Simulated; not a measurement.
Reactions of BFH3InO, SMILES `FB[O][InH2]`.

Calculated with an electronic-structure code (gas phase, PBE0-D4/def2-TZVP geometries, no zero-point term in ΔE). CCSD(T)/CBS is the MP2 limit (def2-TZVPP, def2-QZVPP) plus CCSD(T) − MP2 in def2-TZVPP, frozen cores. This one scheme is used for every species. DFT in def2-TZVPP. B3LYP here is the variant with VWN-RPA as its local correlation; programs differ in this. Elements past krypton have def2 core potentials. For As, Ge, In, Sb, Se outer-core shells are correlated without core-valence functions, which leaves a few kJ/mol of doubt a bond. Scalar relativity is left out up to krypton. One conformer a species, not always the lowest.

```tsv
reaction	B2PLYP (kJ/mol)	PBE-D4 (kJ/mol)	B3LYP-D4 (kJ/mol)	MP2/CBS(def2) (kJ/mol)	CCSD(T)/CBS(def2) (kJ/mol)
`FB[O][InH2]` + `[AsH3]` → `[AsH2][InH2]` + `OBF`	-12	-19	-15	-14	-9
`FB[O][InH2]` + H₂Se → `[SeH][InH2]` + `OBF`	-61	-65	-62	-62	-57
`FB[O][InH2]` + `BF` → `FBBF` + `[OH][InH2]`	214	199	211	221	215
`FB[O][InH2]` + `FCS` → `FBSCF` + `[OH][InH2]`	97	83	94	94	97
`FB[O][InH2]` + `[NH2][SbH][SiH3]` → `[NH2][Sb]([SiH3])[InH2]` + `OBF`	-22	-38	-27	-46	-34
`FB[O][InH2]` + `CC[SeH]` → `CC[Se]BF` + `[OH][InH2]`	98	83	96	91	95
`FB[O][InH2]` + `C=C(N)[SiH3]` → `C=C([SiH3])NBF` + `[OH][InH2]`	39	32	36	37	38
`FB[O][InH2]` + `C[NH][GeH3]` → `C[N]([GeH3])[InH2]` + `OBF`	32	28	31	22	27
```

Largest T1 diagnostic: 0.017, for `[OH][InH2]`.

Wall-clock times of runs on species here: PBE0-D4/def2-TZVP vibrational analysis (17 runs), 2.1 s to 4.4 min each. They ran on 2 threads of various AMD EPYC, Arm Neoverse and Intel Xeon processors (where recorded), plus one NVIDIA H100 GPU for 2 of the runs. Some shared hosts and GPUs; development build.
